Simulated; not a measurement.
```yaml
crystal:
  periodic: [false, false, false]
  atoms:
    - {symbol: Si, position_ang: [-1.560829, -0.896856, -0.934992]}
    - {symbol: C, position_ang: [-1.534227, -0.888148, 0.973826]}
    - {symbol: Si, position_ang: [1.553424, -0.904860, -0.939928]}
    - {symbol: C, position_ang: [-0.002368, -0.004096, -1.564086]}
    - {symbol: C, position_ang: [1.540418, -0.883215, 0.968955]}
    - {symbol: Si, position_ang: [0.002728, 0.004211, 1.638786]}
    - {symbol: Si, position_ang: [0.002639, 1.795287, -0.944592]}
    - {symbol: C, position_ang: [-0.001043, 1.777886, 0.964373]}
    - {symbol: H, position_ang: [-1.583926, -2.312647, -1.455411]}
    - {symbol: H, position_ang: [-2.793344, -0.193276, -1.446755]}
    - {symbol: H, position_ang: [-1.551974, -1.931041, 1.355651]}
    - {symbol: H, position_ang: [-2.449534, -0.392250, 1.361059]}
    - {symbol: H, position_ang: [1.560392, -2.324693, -1.449879]}
    - {symbol: H, position_ang: [2.788065, -0.215920, -1.466137]}
    - {symbol: H, position_ang: [-0.004206, -0.007043, -2.676401]}
    - {symbol: H, position_ang: [1.568350, -1.923337, 1.357593]}
    - {symbol: H, position_ang: [2.454843, -0.378124, 1.346315]}
    - {symbol: H, position_ang: [0.005048, 0.008302, 3.148506]}
    - {symbol: H, position_ang: [-1.213714, 2.518593, -1.467246]}
    - {symbol: H, position_ang: [1.226473, 2.509967, -1.461776]}
    - {symbol: H, position_ang: [-0.894328, 2.317698, 1.344314]}
    - {symbol: H, position_ang: [0.887115, 2.323593, 1.347835]}
basis:
  gaussian: {orbitals: def2-TZVPD}
total_charge: -1
magnetization: {spin_polarized: true, initial_magnetization: 1}
hamiltonian: {xc: pbe0, dispersion: d4}
scf: {omitted_lower_state_checks: [starts]}
output: {orbitals: {seedname: orbitals}}
```

```sh
$ dft run in.yaml --threads 4 --pin off --events-out ev --progress --plain --max-ram 4787MiB
```

Problem. Does this run fit into the memory that it is given?

Solution. No. It has 446 basis functions, and the program plans for 7 GiB where 5 GiB are given.

The PBE0-D4/def2-TZVPD single point behind this (22 atoms in its input) lasted 12 s of wall time on 4 threads of Arm Neoverse V2. The host was shared with other jobs. The program was a development build.
